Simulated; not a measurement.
Species: Ag+. Configuration: [Ar] 3d10 4s2 4p5.75 4d10 5s0.25 (fractional occupations, a model configuration). Method: scalar-relativistic Kohn-Sham, BLYP, spin-polarised, spherical densities, point nucleus; open shells are filled with parallel spins first (spin-orbit coupling, left out, can overturn this in heavy ions); computed with a radial shooting solver on a logarithmic mesh with Libxc functionals.

Normalised radial functions P(r) = r R(r), r in bohr:

```
   r/bohr * 4d down (the largest magnitude, 0.908, reaches the edge; | marks zero)
 0.003906                             *
 0.004511                             *
  0.00521                             *
 0.006017                             *
 0.006949                             *
 0.008025                             *
 0.009268                             *
   0.0107                             *
  0.01236                             *
  0.01428                             *
  0.01649                             *
  0.01904                             *
  0.02199                             *
  0.02539                             *
  0.02933                             *
  0.03387                             |*
  0.03912                             |*
  0.04517                             |*
  0.05217                             | *
  0.06025                             |  *
  0.06958                             |  *
  0.08036                             |   *
  0.09281                             |     *
   0.1063                             |      *
   0.1228                             |        *
   0.1418                             |         *
   0.1638                             |           *
   0.1891                             |            *
   0.2184                             |             *
   0.2523                             |            *
   0.2914                             |          *
   0.3365                             |       *
   0.3886                             |   *
   0.4488                           * |
   0.5183                     *       |
   0.5986               *             |
   0.6913         *                   |
   0.7983     *                       |
    0.922   *                         |
    1.065  *                          |
     1.23   *                         |
     1.42      *                      |
     1.64         *                   |
    1.894             *               |
    2.188                *            |
    2.526                   *         |
    2.918                      *      |
     3.37                         *   |
    3.891                          *  |
    4.494                           * |
     5.19                            *|
    5.994                             *
    6.923                             *
    7.995                             *
    9.233                             *
```

4d down: eigenvalue -16.520 eV, 1 radial node at r = 0.430 bohr, <r> = 1.37 bohr, 90 % of the charge inside 2.21 bohr.

Run time: the calculation behind this took 0.32 s of wall time on one thread (processor not recorded).
